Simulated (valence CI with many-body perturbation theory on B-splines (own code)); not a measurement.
# Questions on Mt XCVI

Calculated by valence CI with perturbative core correlation (CI+MBPT): four valence electrons over a frozen Dirac-Fock core [Ne], a basis of 11 s, 11 p, 10 d, 8 f, 5 g, 2 h functions for each j, with the one-electron correlation potential Σ1, the two-electron term Σ2, the three-electron term Σ3, Breit, model QED; selected CI, second order for the rest, scaled by the run's own slope (own B-spline code, finite nucleus).

No measured spectrum was set against this ion. As an estimate, large intervals hold to a few tenths of a per cent, small ones and those within an open d or f shell to about a per cent. Among the levels kept, up to 700 cm⁻¹ of a level comes from second order outside the variational space, and about a tenth of that is noise between levels of different J, which matters for small intervals.

Levels are named by their leading jj configuration (3d3/2^4 stands for four electrons in 3d with j = 3/2), which in mixed levels can hold well under half, so a name can repeat and another be missing.

Rates and lifetimes use the calculated energies. Strong lines usually hold to 10 to 20 %, long lifetimes can be off by a factor of two.

(1) What is the ground level?

(2) Among levels below 670.47 Ry, which E1 lines absorb most strongly from the ground level?

(3) What is the ionisation energy?

(4) How well does LS coupling describe the low levels?

(5) Where does the other parity begin?

(6) Name the longest-lived excited levels whose lifetime is computed, and their main decay.

## Answers

(1) (3s^2 3p1/2^2) J=0, composition 67 % 3s2.3p2 3P + 33 % 3s2.3p2 1S.

(2) to (3s^2 3p1/2 3d3/2) J=1 at 0.4126 nm, f = 1.84; to (3s 3p1/2^2 4p1/2) J=1 at 0.1420 nm, f = 0.287; to (3s 3p1/2^2 3p3/2) J=1 at 0.4262 nm, f = 0.128.

(3) 17916 eV; NIST lists 17900 ± 400 eV (theoretical).

(4) Among the lowest 20 levels the leading LS term, summed over configurations, holds 58 % on average. For single configurations the figures are 53 % in LS and 91 % in jj coupling. Terms mix most in the J = 2 level at 277.68 Ry, where the leading one holds 27 %.

(5) At (3s 3p1/2^2 3p3/2) J=2, 211.35 Ry.

(6) (3s^2 3p1/2 3p3/2) J=2 at 188.57 Ry lives 93.1 ps, mostly by E2 to (3s^2 3p1/2^2) J=0; (3s^2 3p1/2 3d3/2) J=2 at 214.12 Ry lives 30.6 ps, mostly by E1 to (3s^2 3p1/2 3p3/2) J=2.

Time and hardware: the run behind this took 3.5 min (wall time) on one thread of Arm Neoverse N1. The host was shared, so the time is rough.
